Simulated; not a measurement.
Tb+, 64 electrons, occupied as [Xe] 4f(5/2: 6, 7/2: 2) 6s2 (not the ground configuration). All-electron calculation, Dirac Kohn-Sham, BLYP, spin-unpolarised, spherical densities, finite nucleus; Fermi nuclear charge, rms radius 5.06 fm. Program: a radial shooting solver on a logarithmic mesh with Libxc functionals.

Unscreened Slater integrals over Kohn-Sham orbitals (cm^-1). Large and small components are both included.

integral          value
F0(6s1/2,6s1/2)   56509
F0(6s1/2,4f7/2)   73512
G3(6s1/2,4f7/2)  2821.9
F0(6s1/2,4f5/2)   73579
G3(6s1/2,4f5/2)  2757.4
F0(6s1/2,5p3/2)   69764
G1(6s1/2,5p3/2)  6010.3
F0(4f7/2,4f7/2)  243460
F2(4f7/2,4f7/2)  113870
F4(4f7/2,4f7/2)   71080
F6(4f7/2,4f7/2)   51035
F0(4f7/2,4f5/2)  245160
F2(4f7/2,4f5/2)  114740
F4(4f7/2,4f5/2)   71642
G2(4f7/2,4f5/2)  114480
G4(4f7/2,4f5/2)   71485
G6(4f7/2,4f5/2)   51333
F0(4f7/2,5p3/2)  152870
F2(4f7/2,5p3/2)   52325
G2(4f7/2,5p3/2)   27522
G4(4f7/2,5p3/2)   21140
F0(4f5/2,4f5/2)  246880
F2(4f5/2,4f5/2)  115640
F4(4f5/2,4f5/2)   72224
F0(4f5/2,5p3/2)  153300
F2(4f5/2,5p3/2)   51944
G2(4f5/2,5p3/2)   26892
G4(4f5/2,5p3/2)   20732
F0(5p3/2,5p3/2)  127310
F2(5p3/2,5p3/2)   68440

Time and hardware: the run behind this took 0.18 s (wall time) on one thread (processor not recorded).
